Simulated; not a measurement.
Ti+, 21 electrons, occupied as [Ar] 3d2 4s1. Calculated with a radial shooting solver on a logarithmic mesh with Libxc functionals: scalar-relativistic Kohn-Sham, r2SCAN, spin-polarised, spherical densities, finite nucleus; open shells are filled with parallel spins first; meta-GGA in the generalised Kohn-Sham scheme; Fermi nuclear charge, rms radius 3.5921 fm.

Normalised radial functions P(r) = r R(r), r in bohr:

```
   r/bohr * 3s up, o 3d up (the largest magnitude, 1.1, reaches the edge; | marks zero, & curves that meet)
 0.002623                             o*
 0.003415                             o *
 0.004447                             o *
 0.005837                             o  *
 0.007601                             o   *
 0.009897                             o   *
  0.01299                             o    *
  0.01692                             o     *
  0.02203                             o      *
  0.02891                             o       *
  0.03765                             o       *
  0.04902                             o      *
  0.06434                             o    *
  0.08378                             |&
   0.1091                          *  |o
   0.1432                    *        | o
   0.1865                *            |  o
   0.2428               *             |    o
   0.3187                    *        |       o
    0.415                             | *        o
   0.5404                             |             *o
   0.7093                             |                 o      *
   0.9236                             |                  o       *
    1.203                             |                  o  *
    1.579                             |            *  o
    2.055                             |     *      o
    2.676                             | *      o
    3.513                             *    o
    4.574                             * o
    5.957                             *o
    7.819                             &
    10.18                             &
```

3s up: eigenvalue -73.086 eV, 2 radial nodes at r = 0.0913, 0.400 bohr, <r> = 1.01 bohr, 90 % of the charge inside 1.51 bohr. 3d up: eigenvalue -12.064 eV, 0 radial nodes, <r> = 1.52 bohr, 90 % of the charge inside 2.64 bohr.

Run time: the run behind this needed 0.2 s of wall time on one thread of Arm Neoverse N1. The host was shared, so the time is rough.
